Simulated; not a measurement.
Species: Pa+. Configuration: [Rn] 5f2 6d2 (not the ground configuration). Calculated with a radial shooting solver on a logarithmic mesh with Libxc functionals: scalar-relativistic Kohn-Sham, PBE, spin-polarised, spherical densities, finite nucleus; open shells are filled with parallel spins first (spin-orbit coupling, left out, can overturn this in heavy ions); Fermi nuclear charge, rms radius 5.6995 fm.

Radial electron density D(r) = 4 pi r^2 rho(r):

```
   r/bohr * D(r) (the largest magnitude, 174, reaches the edge; | marks zero)
 0.001654 |           *
  0.00226 |                 *
 0.003087 |                       *
 0.004217 |                              *
 0.005761 |                                     *
 0.007871 |                                        *
  0.01075 |                                        *
  0.01469 |                                    *
  0.02007 |                                    *
  0.02742 |                                            *
  0.03776 |                                                      *
  0.05158 |                                                     *
  0.07047 |                                            *
  0.09627 |                                                *
   0.1315 |                                                    *
   0.1797 |                                    *
   0.2455 |                                  *
   0.3354 |                                    *
   0.4581 |                  *
   0.6259 |           *
   0.8551 |        *
    1.168 |    *
    1.609 |  *
    2.198 |*
    3.002 |*
    4.102 *
    5.604 *
    7.656 *
    10.46 *
```

D(r) has 4 maxima, at r = 0.00880, 0.0429, 0.120, 0.297 bohr, and minima at 0.0175, 0.0757, 0.213 bohr, inside which lie 1.84, 10.82, 30.12 electrons.

The run behind this took 0.33 s of wall time on one thread (processor not recorded).
